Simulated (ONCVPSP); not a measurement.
## Pseudopotentials across the periodic table

Generated with ld1.x 7.5 (TM, RRKJ, ultrasoft, PAW), atompaw 4.2 or ONCVPSP 4.0.1. The cutoff is in Ry: for ld1.x and atompaw files where the sum of valence levels is converged to 10 mRy in a Bessel basis, for ONCV files where the hardest occupied wave has 1 mHa per electron of residual kinetic energy. The error is the largest all-electron minus pseudo excitation energy over each file’s own test configurations (ionisations up to +4, promotions, holes and added fractions of an electron), all of which were solved. The labels leave out finer settings (local radius, basis sizes, second energies), which also bear on the numbers. Spin-polarised tests are not counted. The rows are a selection from randomly drawn settings: files with unsolved tests, undetermined cutoffs or missed reference levels are left out.

A true bound ghost makes a file unfit for plane-wave use even where its test errors are small: the radial tests pick states by their node count and pass the ghost by.

| element | potential | cutoff (Ry) | largest error (meV) | bound ghosts |
| --- | --- | --- | --- | --- |
| Ne | ONCV, PBE, scalar-relativistic, rc 0.50/0.75/0.75 (spd), local s, core correction yes, reference 2s2 2p6, qcut 15.8/10.5/11.8, projectors 0/2/2 | 477 | +164 | none |
| V | ONCV, PBE, scalar-relativistic, rc 1.30/1.60/2.40 (spd), local smoothed, core correction no, reference 3s2 3p6 3d3 4s1.5 4p0.5, qcut 8.7/9.4/6.6, projectors 2/2/1 | 66 | +21 | none |
| Fe | ONCV, LDA (Perdew-Zunger), fully relativistic, rc 2.50/2.10/1.85 (spd), local smoothed, core correction no, reference 3d6 4s1, qcut 2.5/4.2/10.1, projectors 2/2/2 | 69 | +10 | none |
| Ni | ONCV, PBE, scalar-relativistic, rc 1.05/1.15/0.95 (spd), local d, core correction no, reference 3s2 3p6 3d8, qcut 14.4/9.3/17, projectors 3/3/0 | 214 | -7.5 | none |
| Ba | ONCV, PBE, scalar-relativistic, rc 2.60/3.20/2.75 (spd), local smoothed, core correction no, reference 5s2 5p6 6s1.5, qcut 3.7/5.4/3.8, projectors 2/2/2 | 11 | -1.0 | none |
| Po | ONCV, LDA (Perdew-Wang 92), scalar-relativistic, rc 1.75/2.50 (sp), local s, core correction yes, reference 6s2 6p4, qcut 3.4/4, projectors 0/3 | 29 | -137 | none |

Question: Fill in the row for Se: ONCV, revPBE, scalar-relativistic, rc 1.55/1.80/0.65 (spd), local smoothed, core correction no, reference 3d10 4s2 4p4, qcut 3.6/4.1/23.6, projectors 3/2/2.

Answer: cutoff 446 Ry, largest error -174 meV, bound ghosts: s.

Question: Fill in the row for Nd: ONCV, PBE, scalar-relativistic, rc 2.25/2.35/3.95 (spd), local smoothed, core correction yes, reference 5s2 5p6 5d1 6s2, qcut 6.8/5.2/4.4, projectors 2/1/3.

Answer: cutoff 27 Ry, largest error -5.1 meV, bound ghosts: none.

Run times: 8 timed runs behind this needed 3.8 to 6.2 s of wall time each (median 5.3 s), on one thread (processor not recorded).
